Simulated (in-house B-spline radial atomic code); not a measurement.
Ionisation energies along the 25-electron series, configuration 1s2 2s2 2p6 3s2 3p6 3d3/2(4) 3d5/2(3), as differences of self-consistent energies. Dirac energy differences include first-order Breit, QED and recoil terms. NIST's values go from ground level to ground level; the uncertainty of those that are theory runs from under 0.1 % in few-electron ions to several per cent in heavy many-electron ones. Computed with an all-electron radial atomic-structure program (B-spline basis): Dirac-Hartree-Fock, jj configuration that fills j = l - 1/2 first, finite nuclei.

A number in brackets counts the electrons of a j subshell.

```json
{"ion": "Lu46+", "configuration after": "[Ar] 3d3/2(4) 3d5/2(2)", "ionisation energy (eV)": "3956.9", "IE/(q+1)² (eV)": "1.7913", "-ε less Coulomb ΔSCF (eV)": "3.0858", "Breit and QED recoil part (eV)": "-1.9921", "tabulated value (eV)": "3960", "computed minus tabulated (eV)": "-3"}
{"ion": "Hf47+", "configuration after": "[Ar] 3d3/2(4) 3d5/2(2)", "ionisation energy (eV)": "?", "IE/(q+1)² (eV)": "?", "-ε less Coulomb ΔSCF (eV)": "?", "Breit and QED recoil part (eV)": "?", "tabulated value (eV)": "?", "computed minus tabulated (eV)": "?"}
{"ion": "Ta48+", "configuration after": "[Ar] 3d3/2(4) 3d5/2(2)", "ionisation energy (eV)": "?", "IE/(q+1)² (eV)": "?", "-ε less Coulomb ΔSCF (eV)": "?", "Breit and QED recoil part (eV)": "?", "tabulated value (eV)": "?", "computed minus tabulated (eV)": "?"}
{"ion": "W49+", "configuration after": "[Ar] 3d3/2(4) 3d5/2(2)", "ionisation energy (eV)": "4438.9", "IE/(q+1)² (eV)": "1.7756", "-ε less Coulomb ΔSCF (eV)": "3.0848", "Breit and QED recoil part (eV)": "-2.4018", "tabulated value (eV)": "4446", "computed minus tabulated (eV)": "-7"}
{"ion": "Re50+", "configuration after": "[Ar] 3d3/2(4) 3d5/2(2)", "ionisation energy (eV)": "4605.7", "IE/(q+1)² (eV)": "1.7707", "-ε less Coulomb ΔSCF (eV)": "3.0844", "Breit and QED recoil part (eV)": "-2.5495", "tabulated value (eV)": "4609", "computed minus tabulated (eV)": "-3"}
{"ion": "Os51+", "configuration after": "[Ar] 3d3/2(4) 3d5/2(2)", "ionisation energy (eV)": "4775.4", "IE/(q+1)² (eV)": "1.7661", "-ε less Coulomb ΔSCF (eV)": "3.0838", "Breit and QED recoil part (eV)": "-2.7029", "tabulated value (eV)": "4779", "computed minus tabulated (eV)": "-4"}
{"ion": "Ir52+", "configuration after": "[Ar] 3d3/2(4) 3d5/2(2)", "ionisation energy (eV)": "4948.3", "IE/(q+1)² (eV)": "1.7616", "-ε less Coulomb ΔSCF (eV)": "3.0831", "Breit and QED recoil part (eV)": "-2.8622", "tabulated value (eV)": "4952", "computed minus tabulated (eV)": "-4"}
{"ion": "Pt53+", "configuration after": "[Ar] 3d3/2(4) 3d5/2(2)", "ionisation energy (eV)": "5124.1", "IE/(q+1)² (eV)": "1.7572", "-ε less Coulomb ΔSCF (eV)": "3.0824", "Breit and QED recoil part (eV)": "-3.0274", "tabulated value (eV)": "5128", "computed minus tabulated (eV)": "-4"}
{"ion": "Au54+", "configuration after": "[Ar] 3d3/2(4) 3d5/2(2)", "ionisation energy (eV)": "?", "IE/(q+1)² (eV)": "?", "-ε less Coulomb ΔSCF (eV)": "?", "Breit and QED recoil part (eV)": "?", "tabulated value (eV)": "?", "computed minus tabulated (eV)": "?"}
{"ion": "Hg55+", "configuration after": "[Ar] 3d3/2(4) 3d5/2(2)", "ionisation energy (eV)": "5485.0", "IE/(q+1)² (eV)": "1.749", "-ε less Coulomb ΔSCF (eV)": "3.0806", "Breit and QED recoil part (eV)": "-3.376", "tabulated value (eV)": "5490", "computed minus tabulated (eV)": "-5"}
{"ion": "Tl56+", "configuration after": "[Ar] 3d3/2(4) 3d5/2(2)", "ionisation energy (eV)": "5670.0", "IE/(q+1)² (eV)": "1.7452", "-ε less Coulomb ΔSCF (eV)": "3.0796", "Breit and QED recoil part (eV)": "-3.5596", "tabulated value (eV)": "5674", "computed minus tabulated (eV)": "-4"}
{"ion": "Pb57+", "configuration after": "[Ar] 3d3/2(4) 3d5/2(2)", "ionisation energy (eV)": "5858.1", "IE/(q+1)² (eV)": "1.7414", "-ε less Coulomb ΔSCF (eV)": "3.0785", "Breit and QED recoil part (eV)": "-3.7496", "tabulated value (eV)": "5862", "computed minus tabulated (eV)": "-4"}
{"ion": "Bi58+", "configuration after": "[Ar] 3d3/2(4) 3d5/2(2)", "ionisation energy (eV)": "6049.2", "IE/(q+1)² (eV)": "1.7378", "-ε less Coulomb ΔSCF (eV)": "3.0774", "Breit and QED recoil part (eV)": "-3.9462", "tabulated value (eV)": "6054", "computed minus tabulated (eV)": "-5"}
{"ion": "Po59+", "configuration after": "[Ar] 3d3/2(4) 3d5/2(2)", "ionisation energy (eV)": "6243.4", "IE/(q+1)² (eV)": "1.7343", "-ε less Coulomb ΔSCF (eV)": "3.0761", "Breit and QED recoil part (eV)": "-4.1493", "tabulated value (eV)": "6248", "computed minus tabulated (eV)": "-5"}
```

**Question.** Fill in the row of Hf47+.

**Answer.** ionisation energy (eV): 4114.6; IE/(q+1)² (eV): 1.7858; -ε less Coulomb ΔSCF (eV): 3.0856; Breit and QED recoil part (eV): -2.1232; tabulated value (eV): 4118; computed minus tabulated (eV): -3.

**Question.** Fill in the row of Ta48+.

**Answer.** ionisation energy (eV): 4275.2; IE/(q+1)² (eV): 1.7806; -ε less Coulomb ΔSCF (eV): 3.0852; Breit and QED recoil part (eV): -2.2598; tabulated value (eV): 4278; computed minus tabulated (eV): -3.

**Question.** Fill in the row of Au54+.

**Answer.** ionisation energy (eV): 5303.1; IE/(q+1)² (eV): 1.7531; -ε less Coulomb ΔSCF (eV): 3.0815; Breit and QED recoil part (eV): -3.1986; tabulated value (eV): 5307; computed minus tabulated (eV): -4.

Run times: 28 timed runs behind this took 0.27 to 0.93 s of wall time each (median 0.4 s), on one thread (processor not recorded).
